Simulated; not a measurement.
Species: Lr IV. Configuration: [Hg] 5f14 6p5.5 7p0.5 (fractional occupations, a model configuration). Calculated with a radial shooting solver on a logarithmic mesh with Libxc functionals: scalar-relativistic Kohn-Sham, PBE, spin-polarised, spherical densities, finite nucleus; open shells are filled with parallel spins first (spin-orbit coupling, left out, can overturn this in heavy ions); Fermi nuclear charge, rms radius 5.95 fm (estimated from 0.836 A^(1/3) + 0.57 fm).

Unscreened Slater integrals over Kohn-Sham orbitals (cm^-1). They are taken over the spin-up orbitals. Empty in this configuration: 7s.

| integral | value |
|---|---|
| F0(7p,7p) | 55210 |
| F2(7p,7p) | 30671 |
| F0(7p,5f) | 71214 |
| F2(7p,5f) | 12745 |
| G2(7p,5f) | 3469.7 |
| G4(7p,5f) | 3117.4 |
| F0(7p,6p) | 68541 |
| F2(7p,6p) | 18755 |
| G0(7p,6p) | 3481.6 |
| G2(7p,6p) | 4925.5 |
| F0(7p,6s) | 70227 |
| G1(7p,6s) | 6553.1 |
| F0(7p,7s) | 61010 |
| G1(7p,7s) | 33687 |
| F0(5f,5f) | 204600 |
| F2(5f,5f) | 101610 |
| F4(5f,5f) | 66484 |
| F6(5f,5f) | 48889 |
| F0(5f,6p) | 154310 |
| F2(5f,6p) | 65388 |
| G2(5f,6p) | 39549 |
| G4(5f,6p) | 29637 |
| F0(5f,6s) | 181440 |
| G3(5f,6s) | 53990 |
| F0(5f,7s) | 89237 |
| G3(5f,7s) | 5233.8 |
| F0(6p,6p) | 134160 |
| F2(6p,6p) | 73571 |
| F0(6p,6s) | 147710 |
| G1(6p,6s) | 89127 |
| F0(6p,7s) | 85029 |
| G1(6p,7s) | 10460 |
| F0(6s,6s) | 168840 |
| F0(6s,7s) | 87623 |
| G0(6s,7s) | 4051.3 |
| F0(7s,7s) | 70857 |

Derived for the open shells (J is the average intra-shell exchange parameter used in DFT+U). 6p: J = F2/5 = 14710 cm^-1. 7p: J = F2/5 = 6134 cm^-1.

The calculation behind this took 0.41 s of wall time on one thread (processor not recorded).
